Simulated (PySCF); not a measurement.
Job file and geometry (Å, from PBE0-D3(BJ)/def2-SVP) of an NMR shielding run on (Me2In-mu-NCS)2, GIAO B3LYP/pcSseg-1 In:def2-TZVP NMR shielding, core potentials past Kr, else non-relativistic, gas phase (PySCF); density fitting, a coarse starting grid and PySCF grid level 2 are the driver's defaults:

```
$ OMP_NUM_THREADS=2 python probes_run.py task.json out

{"job": {"kind": "nmr", "xc": "B3LYP", "basis": {"default": "pcSseg-1", "In": "def2-TZVP"}, "pop": false}, "charge": 0, "multiplicity": 1}
In    -1.522339     0.855098     0.288410
C     -1.821995     0.834876     2.409791
C     -2.336024     1.453916    -1.601480
N     -0.751438    -1.270037    -0.132676
C     -1.365726    -2.297819    -0.284770
S     -2.172448    -3.641298    -0.483466
In     1.504332    -0.860182    -0.245216
C      1.946570    -0.909729    -2.340396
C      2.200066    -1.397012     1.707927
N      0.723564     1.280297     0.068203
C      1.328557     2.323983     0.028761
S      2.122868     3.688353    -0.024414
H     -2.421974    -0.044089     2.686235
H     -0.840310     0.767804     2.899153
H     -2.337166     1.742558     2.753464
H     -3.038167     0.686417    -1.958670
H     -2.861034     2.416219    -1.528565
H     -1.509242     1.545435    -2.319573
H      2.640549    -0.093561    -2.588937
H      1.010701    -0.767114    -2.898312
H      2.399472    -1.867584    -2.631463
H      2.675149    -2.387736     1.706779
H      2.928425    -0.651218     2.057380
H      1.339952    -1.408098     2.391772
```

Task: Write the output of this run.

Result: 
```
coarse grid: 99792 points
cycle   1  E = -1518.0846153577  dE = -6.070e+01  |g| = 4.019e+00  |ddm| = 6.421e+01
cycle   2  E = -1392.9411355820  dE =  1.251e+02  |g| = 1.560e+01  |ddm| = 7.554e+01
cycle   3  E = -1521.9924460630  dE = -1.291e+02  |g| = 9.508e-01  |ddm| = 7.465e+01
cycle   4  E = -1521.3475252255  dE =  6.449e-01  |g| = 1.865e+00  |ddm| = 2.819e+00
cycle   5  E = -1522.1970548355  dE = -8.495e-01  |g| = 2.910e-01  |ddm| = 1.745e+00
cycle   6  E = -1522.2171151787  dE = -2.006e-02  |g| = 1.164e-01  |ddm| = 3.757e-01
cycle   7  E = -1522.2198708255  dE = -2.756e-03  |g| = 4.558e-02  |ddm| = 1.205e-01
cycle   8  E = -1522.2202400852  dE = -3.693e-04  |g| = 1.852e-02  |ddm| = 4.218e-02
cycle   9  E = -1522.2203075499  dE = -6.746e-05  |g| = 6.881e-03  |ddm| = 2.239e-02
cycle  10  E = -1522.2203154312  dE = -7.881e-06  |g| = 3.522e-03  |ddm| = 7.383e-03
cycle  11  E = -1522.2203182949  dE = -2.864e-06  |g| = 8.847e-04  |ddm| = 3.257e-03
final grid: 205280 points
cycle  12  E = -1522.2203388695  dE =  6.366e-07  |g| = 1.978e-03  |ddm| = 5.420e-03
cycle  13  E = -1522.2203335813  dE =  5.288e-06  |g| = 4.995e-03  |ddm| = 5.882e-03
cycle  14  E = -1522.2203398236  dE = -6.242e-06  |g| = 3.871e-04  |ddm| = 4.240e-03
cycle  15  E = -1522.2203398532  dE = -2.954e-08  |g| = 1.071e-04  |ddm| = 2.798e-04
cycle  16  E = -1522.2203398556  dE = -2.387e-09  |g| = 2.460e-05  |ddm| = 1.018e-04
cycle  17  E = -1522.2203398557  dE = -1.332e-10  |g| = 9.323e-06  |ddm| = 3.279e-05
converged SCF energy = -1522.2203398557

GIAO shielding tensors (ppm)
atom      isotropic    diamagn.    paramagn.     s11        s22        s33       span
  0 In         nan         nan         nan        nan        nan        nan        nan
  1 C      183.616     252.200     -68.584    176.775    181.674    192.399     15.624
  2 C      183.716     252.041     -68.325    177.329    181.442    192.377     15.048
  3 N      101.068     349.682    -248.615    -29.957      0.048    333.112    363.069
  4 C       11.139     264.753    -253.614   -131.704   -107.253    272.374    404.077
  5 S      706.152    1058.730    -352.578    527.034    593.059    998.364    471.330
  6 In         nan         nan         nan        nan        nan        nan        nan
  7 C      184.098     252.132     -68.034    178.130    181.806    192.356     14.226
  8 C      183.749     252.292     -68.543    177.281    181.779    192.189     14.908
  9 N      100.800     349.572    -248.772    -30.259     -0.129    332.790    363.049
 10 C       11.089     264.844    -253.755   -131.681   -107.213    272.160    403.842
 11 S      705.963    1058.755    -352.792    527.061    593.056    997.773    470.712
 12 H       31.082      29.984       1.098     25.585     28.393     39.269     13.684
 13 H       31.045      33.616      -2.571     24.943     30.534     37.659     12.716
 14 H       31.063      27.597       3.466     25.254     27.495     40.440     15.186
 15 H       31.021      29.869       1.152     25.401     28.414     39.249     13.848
 16 H       31.040      27.664       3.376     25.312     27.441     40.368     15.056
 17 H       30.975      33.548      -2.573     24.988     30.302     37.635     12.647
 18 H       31.033      29.763       1.270     25.405     28.365     39.328     13.923
 19 H       30.993      33.596      -2.603     25.003     30.269     37.708     12.705
 20 H       31.062      27.795       3.267     25.349     27.476     40.360     15.012
 21 H       31.078      27.805       3.273     25.355     27.487     40.393     15.038
 22 H       31.106      29.798       1.308     25.653     28.226     39.437     13.784
 23 H       31.065      33.816      -2.752     24.903     30.632     37.659     12.757
```

Task: Turn these shieldings into chemical shifts. Shifts are taken against calculated references (same method and geometry level): ¹³C (179.24 ppm) and ¹H (31.38 ppm) against TMS; NH3 for ¹⁵N (263.54 ppm); ³³S (485.41 ppm) vs CS2.

Result: Averaging equivalent atoms: C 4/10: 168.1; C 1/2/7/8: -4.6; N 3/9: 162.6; S 5/11: -221; H 12/13/14/15/16/17/18/19/20/21/22/23: 0.34 ppm. No reference was computed at this level for In. Experimental scales use liquid or dissolved standards, which lie at an offset from isolated NH3 (liquid NH3: subtract about 20 ppm). Unscaled 15N shifts of sp2 nitrogen often come out too high even then, by a few to some tens of ppm.

In is described by an effective core potential, so it has no shielding of its own here; spin–orbit effects on the atoms bonded to it, which can be large, are absent, and the values of these neighbours are rough.

Size and cost of the density-fitted run: 344 basis functions; peak memory 3.1 GiB.

The B3LYP/pcSseg-1 In:def2-TZVP NMR shielding run behind this (24 atoms in its input) took 48 s of wall time on 2 threads of AMD EPYC 9R45. The host was shared with other jobs, which can slow a run.
